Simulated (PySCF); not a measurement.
These are PBE-D3(BJ)/def2-TZVP // B3LYP-D3(BJ)/def2-TZVP (PySCF) values and carry that method's errors. All species are isolated molecules in the gas phase. 

Reference species (SMILES): `CC1(C)C=C1` (neutral, multiplicity 1).

| Property | Value |
|---|---|
| LUMO | -0.92 eV |
| HOMO | -6.07 eV |
| HOMO–LUMO gap | 5.15 eV |

Changed species: `C=C=C(C)C`.

Q: What does the change do to the LUMO, HOMO and HOMO–LUMO gap?

A: the LUMO rises by 0.46 eV, to -0.46 eV; the HOMO rises by 0.32 eV, to -5.75 eV; the HOMO–LUMO gap increases by 0.14 eV, to 5.29 eV.
